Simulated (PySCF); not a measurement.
A mixed set of molecules.

All values: PBE0/def2-SVPD (PySCF) at GFN2-xTB geometries, gas phase, one conformer each. Core orbitals are frozen in the response; Δα² is half the sum of the squared differences of the principal polarisabilities.

(1) Rank by HOMO–LUMO gap, lowest first.
A. `C=S` (CH2S)
B. `C(CCC)#CC(=O)O` (C6H8O2)
C. `C[C@@](F)(Cl)CC(=O)O` (C4H6ClFO2)
D. `CC[C@H](Cl)C(C)C` (C6H13Cl)
E. `F[C@@]12C=C[C@@]3(Cl)[C@@H]1[C@]32Cl` (C6H3Cl2F)
F. `C1[C@H](C[C@@H]1Cl)C#CC=O` (C7H7ClO)

(2) Rank by dipole moment, highest first.
A. `F[C@@]12C=C[C@@]3(Cl)[C@@H]1[C@]32Cl`
B. `[CH3:1][CH2:2][CH2:3][C:4]#[C:5][C:6](=[O:7])[OH:8]` with C1–C2–C3–C4 64°, C5–C6–O8–H 180°
C. `[CH2:1]=[CH:2][CH2:3][O:4][C:5](=[O:6])[CH:7]=[CH2:8]` with C1–C2–C3–O4 134°, C2–C3–O4–C5 177°, C3–O4–C5–O6 0°, O4–C5–C7–C8 -178°
D. `[CH3:1][C@@:2]([F:3])([Cl:4])[CH2:5][C:6](=[O:7])[OH:8]` with C1–C2–C5–C6 67°, C2–C5–C6–O7 -57°, C5–C6–O8–H -179°
E. `[O:1]=[CH:2][C:3]#[C:4][C@H:5]1[CH2:6][C@H:7]([Cl:8])[CH2:9]1` with C4–C5–C6–C7 106°, C5–C6–C7–Cl8 129°, C6–C7–C9–C5 -10°, C4–C5–C9–C7 -106°
F. `[O:1]=[CH:2][O:3][C:4]1=[CH:5][CH2:6][CH2:7][CH2:8]1` with O1–C2–O3–C4 0°, C2–O3–C4–C5 0°, C4–C5–C6–C7 -12°, C5–C6–C7–C8 19°, C6–C7–C8–C4 -18°, O3–C4–C8–C7 -169°

Answers

(1) A (4.13 eV), F (5.98 eV), E (6.57 eV), B (6.72 eV), C (7.92 eV), D (8.84 eV).

(2) E (2.80 D), B (2.57 D), F (2.20 D), D (1.87 D), C (1.69 D), A (1.53 D).

All values together:

| SMILES | formula | μ (D) | HOMO (eV) | LUMO (eV) | α (Å³) | Δα (Å³) | electrons | α per electron (Å³) |
| --- | --- | --- | --- | --- | --- | --- | --- | --- |
| C=C(C(=O)O)C1CC1 | C6H8O2 | 2.17 | -7.34 | -1.48 | 11.26 | 4.13 | 60 | 0.188 |
| CC[C@H](Cl)C(C)C | C6H13Cl | 2.07 | -8.23 | 0.60 | 12.87 | 2.12 | 66 | 0.195 |
| O=C[C@@H]1CCSCS1 | C5H8OS2 | 2.13 | -6.50 | -1.10 | 14.66 | 2.67 | 78 | 0.188 |
| C=CCOC(=O)C=C | C6H8O2 | 1.69 | -7.87 | -1.45 | 12.16 | 8.34 | 60 | 0.203 |
| O=COC1=CCCC1 | C6H8O2 | 2.20 | -6.93 | -0.47 | 11.12 | 4.88 | 60 | 0.185 |
| CCCC#CC(=O)O | C6H8O2 | 2.57 | -7.94 | -1.22 | 12.00 | 7.20 | 60 | 0.200 |
| O=CC#C[C@H]1C[C@H](Cl)C1 | C7H7ClO | 2.80 | -8.02 | -2.04 | 14.87 | 10.47 | 74 | 0.201 |
| C[C@@](F)(Cl)CC(=O)O | C4H6ClFO2 | 1.87 | -8.55 | -0.63 | 10.48 | 3.51 | 72 | 0.146 |
| F[C@@]12C=C[C@@]3(Cl)[C@@H]1[C@]32Cl | C6H3Cl2F | 1.53 | -7.45 | -0.88 | 13.02 | 3.81 | 82 | 0.159 |
| C/C=C\C=C\OC=O | C6H8O2 | 2.53 | -6.53 | -1.18 | 13.79 | 13.91 | 60 | 0.230 |
| C=S | CH2S | 1.83 | -6.78 | -2.65 | 4.96 | 2.43 | 24 | 0.207 |

Conformers: `[CH2:1]=[C:2]([C:3](=[O:4])[OH:5])[CH:6]1[CH2:7][CH2:8]1` with C1–C2–C3–O4 0°, C2–C3–O5–H 180°, C1–C2–C6–C7 -35°; `[CH3:1][CH2:2][C@H:3]([Cl:4])[CH:5]([CH3:6])[CH3:7]` with C1–C2–C3–Cl4 -68°, C2–C3–C5–C6 -173°; `[O:1]=[CH:2][C@@H:3]1[CH2:4][CH2:5][S:6][CH2:7][S:8]1` with O1–C2–C3–C4 27°, C2–C3–C4–C5 -55°, C3–C4–C5–S6 -67°, C4–C5–S6–C7 65°, C5–S6–C7–S8 -67°; `[CH2:1]=[CH:2][CH2:3][O:4][C:5](=[O:6])[CH:7]=[CH2:8]` with C1–C2–C3–O4 134°, C2–C3–O4–C5 177°, C3–O4–C5–O6 0°, O4–C5–C7–C8 -178°; `[O:1]=[CH:2][O:3][C:4]1=[CH:5][CH2:6][CH2:7][CH2:8]1` with O1–C2–O3–C4 0°, C2–O3–C4–C5 0°, C4–C5–C6–C7 -12°, C5–C6–C7–C8 19°, C6–C7–C8–C4 -18°, O3–C4–C8–C7 -169°; `[CH3:1][CH2:2][CH2:3][C:4]#[C:5][C:6](=[O:7])[OH:8]` with C1–C2–C3–C4 64°, C5–C6–O8–H 180°; `[O:1]=[CH:2][C:3]#[C:4][C@H:5]1[CH2:6][C@H:7]([Cl:8])[CH2:9]1` with C4–C5–C6–C7 106°, C5–C6–C7–Cl8 129°, C6–C7–C9–C5 -10°, C4–C5–C9–C7 -106°; `[CH3:1][C@@:2]([F:3])([Cl:4])[CH2:5][C:6](=[O:7])[OH:8]` with C1–C2–C5–C6 67°, C2–C5–C6–O7 -57°, C5–C6–O8–H -179°; `[CH3:1]/[CH:2]=[CH:3]\[CH:4]=[CH:5]\[O:6][CH:7]=[O:8]` with C2–C3–C4–C5 180°, C4–C5–O6–C7 180°, C5–O6–C7–O8 0°.

How closely does the mean polarisability follow the number of electrons in this set?

The correlation coefficient is 0.85; α per electron runs from 0.146 to 0.230 Å³.

Time and hardware: 11 timed runs behind this (TDDFT PBE0/def2-SVPD; inputs of 4 to 20 atoms) needed 3.9 to 64 s of wall time each (median 47 s), on one thread of various Arm Neoverse and Intel Xeon processors (where recorded). Some hosts were shared with other jobs, which can slow a run.
